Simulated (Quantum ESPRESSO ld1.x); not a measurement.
Values are calculated unless marked as measured or tabulated.
ld1.x (Quantum ESPRESSO 7.5) input

```
 &input
    zed=90.0,
    iswitch=1,
    rel=0,
    dft='PBESOL',
    config='[Hg] 6p4 7s0 5f0 6d0',
    verbosity='high',
    prefix='ld1',
    max_out_wfc=37,
    file_charge='ld1.rho',
 /
```

Command: `OMP_NUM_THREADS=1 ld1.x < ld1.in > ld1.out`

Standard output:

```
     Program LD1 v.7.5 starts

     --------------------------- All-electron run ----------------------------

     atomic number is 90.00
     dft =PBESOL   lsd =0 sic =0 latt =0  beta=0.20 tr2=1.0E-14
     Exchange-correlation= PBESOL
                           (   1   4  10   8   0   0   0)
     mesh =2015 r(mesh) = 100.70448 a.u. xmin = -7.00 dx = 0.00800
     1 Ry =  13.60569312 eV

     n l     nl                  e(Ry)          e(Ha)          e(eV)
     1 0     1S 1( 2.00)   -7055.891247979   -3527.945623989 -96000.2910292
     2 0     2S 1( 2.00)   -1221.582691407    -610.791345703 -16620.4792236
     2 1     2P 1( 6.00)   -1181.105500024    -590.552750012 -16069.7589792
     3 0     3S 1( 2.00)    -308.782618490    -154.391309245  -4201.2015489
     3 1     3P 1( 6.00)    -289.078337086    -144.539168543  -3933.1111429
     4 0     4S 1( 2.00)     -80.220042748     -40.110021374  -1091.4492839
     4 1     4P 1( 6.00)     -71.216166295     -35.608083148   -968.9453040
     3 2     3D 1(10.00)    -252.240409553    -126.120204777  -3431.9056056
     5 0     5S 1( 2.00)     -21.058596830     -10.529298415   -286.5168061
     5 1     5P 1( 6.00)     -17.637160339      -8.818580169   -239.9657911
     4 2     4D 1(10.00)     -54.451738469     -27.225869235   -740.8536436
     6 0     6S 1( 2.00)      -6.796009899      -3.398004949    -92.4644251
     5 2     5D 1(10.00)     -11.694143425      -5.847071712   -159.1069268
     4 3     4F 1(14.00)     -31.315683866     -15.657841933   -426.0715846
     6 1     6P 1( 4.00)      -5.719537908      -2.859768954    -77.8182776
     7 0     7S 1( 0.00)      -3.169402727      -1.584701363    -43.1219209
     5 3     5F 1( 0.00)      -5.078395005      -2.539197502    -69.0950840
     6 2     6D 1( 0.00)      -4.008553820      -2.004276910    -54.5391531

     final scf error:  6.9E-15 reached in  19 iterations

     Etot =  -48702.555599 Ry,  -24351.277799 Ha, -662632.025779 eV

     Ekin =   48691.877747 Ry,   24345.938874 Ha,  662486.746211 eV
     Encl = -115147.575867 Ry,  -57573.787933 Ha,-1566662.581100 eV
     Eh   =   18577.991109 Ry,    9288.995555 Ha,  252766.445877 eV
     Exc  =    -824.848588 Ry,    -412.424294 Ha,  -11222.636767 eV

     normalization and overlap integrals

     s(1S/1S) =  1.000000  <r> =   0.0168  <r2> =    0.0004  r(max) =   0.0112
     s(1S/2S) = -0.000000
     s(1S/3S) =  0.000000
     s(1S/4S) = -0.000000
     s(1S/5S) = -0.000000
     s(1S/6S) = -0.000000
     s(1S/7S) = -0.000000
     s(2S/2S) =  1.000000  <r> =   0.0704  <r2> =    0.0058  r(max) =   0.0606
     s(2S/3S) = -0.000000
     s(2S/4S) =  0.000000
     s(2S/5S) =  0.000000
     s(2S/6S) =  0.000000
     s(2S/7S) =  0.000000
     s(2P/2P) =  1.000000  <r> =   0.0594  <r2> =    0.0043  r(max) =   0.0469
     s(2P/3P) =  0.000000
     s(2P/4P) =  0.000000
     s(2P/5P) = -0.000000
     s(2P/6P) = -0.000000
     s(3S/3S) =  1.000000  <r> =   0.1757  <r2> =    0.0351  r(max) =   0.1634
     s(3S/4S) =  0.000000
     s(3S/5S) =  0.000000
     s(3S/6S) =  0.000000
     s(3S/7S) =  0.000000
     s(3P/3P) =  1.000000  <r> =   0.1667  <r2> =    0.0321  r(max) =   0.1532
     s(3P/4P) = -0.000000
     s(3P/5P) = -0.000000
     s(3P/6P) = -0.000000
     s(4S/4S) =  1.000000  <r> =   0.3767  <r2> =    0.1595  r(max) =   0.3578
     s(4S/5S) = -0.000000
     s(4S/6S) = -0.000000
     s(4S/7S) = -0.000000
     s(4P/4P) =  1.000000  <r> =   0.3766  <r2> =    0.1606  r(max) =   0.3549
     s(4P/5P) = -0.000000
     s(4P/6P) =  0.000000
     s(3D/3D) =  1.000000  <r> =   0.1446  <r2> =    0.0243  r(max) =   0.1196
     s(3D/4D) = -0.000000
     s(3D/5D) = -0.000000
     s(3D/6D) = -0.000000
     s(5S/5S) =  1.000000  <r> =   0.7838  <r2> =    0.6853  r(max) =   0.7410
     s(5S/6S) = -0.000000
     s(5S/7S) = -0.000000
     s(5P/5P) =  1.000000  <r> =   0.8191  <r2> =    0.7515  r(max) =   0.7651
     s(5P/6P) =  0.000000
     s(4D/4D) =  1.000000  <r> =   0.3740  <r2> =    0.1606  r(max) =   0.3438
     s(4D/5D) = -0.000000
     s(4D/6D) =  0.000000
     s(6S/6S) =  1.000000  <r> =   1.6410  <r2> =    2.9827  r(max) =   1.5468
     s(6S/7S) = -0.000000
     s(5D/5D) =  1.000000  <r> =   0.9153  <r2> =    0.9480  r(max) =   0.8288
     s(5D/6D) =  0.000000
     s(4F/4F) =  1.000000  <r> =   0.3636  <r2> =    0.1547  r(max) =   0.2929
     s(4F/5F) =  0.000000
     s(6P/6P) =  1.000000  <r> =   1.7793  <r2> =    3.5126  r(max) =   1.6756
     s(7S/7S) =  1.000000  <r> =   3.0599  <r2> =   10.3508  r(max) =   3.0289
     s(5F/5F) =  1.000000  <r> =   1.2607  <r2> =    1.8493  r(max) =   1.0452
     s(6D/6D) =  1.000000  <r> =   2.1470  <r2> =    5.1349  r(max) =   1.9981

     ------------------------ End of All-electron run ------------------------
```

Run on one thread of a shared host, so times are rough (Intel(R) Xeon(R) Processor @ 2.60GHz): 0.31 s of CPU time, 1.3 s wall, 19 iterations on 2015 mesh points.
